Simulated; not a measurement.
C10H16, a cluster cut from cubic diamond. The state is a singlet with charge 0. Geometry PBE-D4/def2-SVP.

```xyz
26

C     0.212    1.398   -0.623
C    -1.493   -0.186    0.351
C     0.850   -0.126    1.283
C     0.430   -1.085   -1.012
C     1.060    1.268    0.659
C    -0.641   -0.312    1.631
C    -1.278    1.208   -0.271
C     0.641    0.312   -1.631
C    -1.060   -1.268   -0.659
C     1.278   -1.209    0.271
H     0.364    2.403   -1.071
H    -2.567   -0.321    0.604
H     1.462   -0.217    2.206
H     0.740   -1.866   -1.740
H     0.774    2.059    1.387
H     2.135    1.423    0.422
H    -0.957    0.450    2.376
H    -0.802   -1.307    2.100
H    -1.605    1.998    0.441
H    -1.903    1.320   -1.184
H     0.050    0.407   -2.568
H     1.709    0.449   -1.908
H    -1.681   -1.201   -1.579
H    -1.229   -2.280   -0.231
H     2.357   -1.098    0.027
H     1.150   -2.219    0.716
```

B3LYP takes the VWN-RPA correlation. Single mean-field runs in def2-TZVP are fitted with def2-universal-jkfit.

Problem. Estimate the orbital energies around the gap (eV) with HF/6-31G, HF/def2-TZVP, B3LYP-D4/def2-TZVP, PBE0-D4/def2-SVP, PBE0-D4/def2-TZVP.

Solution. 
```csv
orbital,HF/6-31G,HF/def2-TZVP,B3LYP-D4/def2-TZVP,PBE0-D4/def2-SVP,PBE0-D4/def2-TZVP
HOMO−13,-15.04,-15.01,-10.96,-11.29,-11.25
HOMO−12,-15.04,-15.01,-10.96,-11.29,-11.25
HOMO−11,-15.04,-15.01,-10.96,-11.29,-11.25
HOMO−10,-14.55,-14.57,-10.56,-10.81,-10.79
HOMO−9,-14.55,-14.57,-10.56,-10.81,-10.79
HOMO−8,-14.55,-14.57,-10.56,-10.81,-10.79
HOMO−7,-12.42,-12.48,-8.92,-9.17,-9.12
HOMO−6,-12.42,-12.48,-8.92,-9.17,-9.12
HOMO−5,-12.29,-12.36,-8.79,-9.02,-8.99
HOMO−4,-12.29,-12.36,-8.79,-9.02,-8.99
HOMO−3,-12.29,-12.36,-8.79,-9.02,-8.99
HOMO−2,-10.72,-10.90,-7.62,-7.81,-7.77
HOMO−1,-10.72,-10.90,-7.62,-7.81,-7.77
HOMO,-10.72,-10.90,-7.62,-7.81,-7.77
LUMO,5.42,3.28,0.42,1.26,0.73
LUMO+1,7.33,4.41,1.60,2.65,1.94
LUMO+2,7.33,4.41,1.60,2.65,1.94
LUMO+3,7.33,4.41,1.60,2.65,1.94
LUMO+4,7.56,5.04,2.03,3.02,2.34
LUMO+5,7.56,5.04,2.03,3.02,2.34
```

Time and hardware: 5 timed runs behind this (inputs of 26 atoms) took 4.6 to 12 s of wall time each (median 7 s), on one NVIDIA H100 GPU, with 2 threads of AMD EPYC 7R13. Among them: PBE0-D4/def2-TZVP single point, 4.6 s; B3LYP-D4/def2-TZVP single point, 5 s; PBE0-D4/def2-SVP single point, 12 s. Launch command: `dft run in.yaml --threads 2 --pin off --events-out ev --progress --plain --max-ram 32768MiB --backend cuda --devices 0, --max-vram 18GiB`. This isn't a like-for-like benchmark. The hosts and some GPUs were shared, and the program was a development build.
